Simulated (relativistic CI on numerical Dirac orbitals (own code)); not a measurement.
## Sensitivity of the levels of Db40+ to α and to the nuclear radius

These numbers are calculated, not measured: Dirac-Coulomb-Breit CI, orbitals from a KLI potential per configuration, derivatives by finite differences, unscaled Slater integrals, QED left out (own radial code, finite nucleus).

Configuration list (outside the closed core [Kr] 4d10 4f14): 5s2 5p3, 5s 5p4, 5s2 5p2 5d, 5p5, 5s2 5p 5d2, 5s2 5p2 5f, 5s 5p3 5d, 5s2 5p 5f2. Levels of other configurations are missing.

With x = (α/α₀)² − 1 an excitation energy changes as ω = ω₀ + qx; K = 2q/ω₀ is the relative enhancement. Terms are leading LS components, so labels can repeat. The field-shift factor is F = δν/δ⟨r²⟩ for the transition from the lowest level.

Lowest level 5s2 5p3 2P°_3/2.

```tsv
Level	ω₀ (cm⁻¹)	q (cm⁻¹)	F (GHz/fm²)
5s2 5p2 5d 2D_3/2	1192881	65710	144
5s2 5p3 4S°_3/2	1339317	2.217e+06	-2690
5s2 5p3 2D°_5/2	1373272	2.209e+06	-2690
5s2 5p3 2P°_1/2	1419089	2.213e+06	-2680
5s2 5p2 5d 2D_5/2	1482962	329300	131
5s 5p4 4P_5/2	2139069	2.425e+06	-14800
5s 5p4 2S_1/2	2243661	2.432e+06	-14700
5s 5p4 2P_3/2	2254940	2.411e+06	-14200
5s2 5p2 5d 4F_5/2	2530450	2.282e+06	-2530
5s2 5p2 5d 4D_1/2	2534565	2.287e+06	-2560
5s2 5p2 5d 4F_3/2	2535831	2.289e+06	-2680
5s2 5p2 5d 2G_7/2	2566730	2.281e+06	-2500
5s2 5p2 5d 2D_5/2	2658545	2.255e+06	-2590
```

At this charge energies of transitions that change n are usually good to better than 1 %, and those within a shell (Δn = 0) to a few per cent.

Question: Which transition from the lowest level has the largest |K|?

Answer: 5s2 5p3 4S°_3/2 at 1339317 cm⁻¹, K = 3.31.
